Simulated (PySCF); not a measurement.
## Mass spectrum arithmetic for MoCpCl2(THF)

Species: MoCpCl2(THF) (`[Cl][Mo+]1234([Cl])(<-[cH]5[cH]->1[cH]->2[cH-]->3[cH]->45)<-[O]1CCCC1`) [quartet].

Calculated from isotope tables alone.

Problem. Find the molar and monoisotopic masses of C9H13Cl2MoO.

Solution. For C9H13Cl2MoO, with standard atomic weights, 1 × 95.950 + 9 × 12.011 + 13 × 1.008 + 2 × 35.450 + 1 × 15.999 = 304.052 g/mol. From the most abundant isotopes (98Mo, 12C, 1H, 35Cl, 16O), 1 × 97.905408 + 9 × 12.000000 + 13 × 1.007825 + 2 × 34.968853 + 1 × 15.994915 = 304.9398 u.

Problem. Give the isotope pattern of the singly charged cation M+, merging species of the same nominal mass.

Solution. 
```tsv
nominal mass	m/z (centroid)	relative intensity
299	298.9406	39.2
300	299.9440	3.9
301	300.9383	49.7
302	301.9399	47.0
303	302.9380	68.2
304	303.9385	58.7
305	304.9382	100.0
306	305.9379	30.1
307	306.9379	73.3
308	307.9393	9.8
309	308.9370	23.5
310	309.9403	2.3
311	310.9358	2.7
312	311.9390	0.3
```

Lines under 0.1 % of the tallest are left out. One electron mass, 0.00055 u, is taken off. Abundances used (%; other tables differ somewhat): 92Mo 14.84, 94Mo 9.25, 95Mo 15.92, 96Mo 16.68, 97Mo 9.55, 98Mo 24.13, 100Mo 9.63; 12C 98.93, 13C 1.07; 1H 99.9885, 2H 0.0115; 35Cl 75.78, 37Cl 24.22; 16O 99.757, 17O 0.038, 18O 0.205.

Problem. Elemental analysis, calculated?

Solution. Mo 31.56 %, C 35.55 %, H 4.31 %, Cl 23.32 %, O 5.26 %.

Problem. Protons, neutrons, electrons, and exact less nominal mass of the monoisotopic species?

Solution. 151 protons, 154 neutrons and 151 electrons; 304.9398 − 305 = -0.0602 u.

Problem. What resolving power m/Δm just matches the spacing of the species with one 37Cl and with one 100Mo?

Solution. They lie 0.00502 u apart at mass 306.94, so m/Δm is about 61000.

The PBE0-D3(BJ)/def2-SVP geometry optimisation behind this (26 atoms in its input) was stopped at its time limit after 1.8 h of wall time on one thread of Intel Xeon at 2.5 GHz, with a peak memory of 2.1 GiB. The host was shared, so the time is rough.
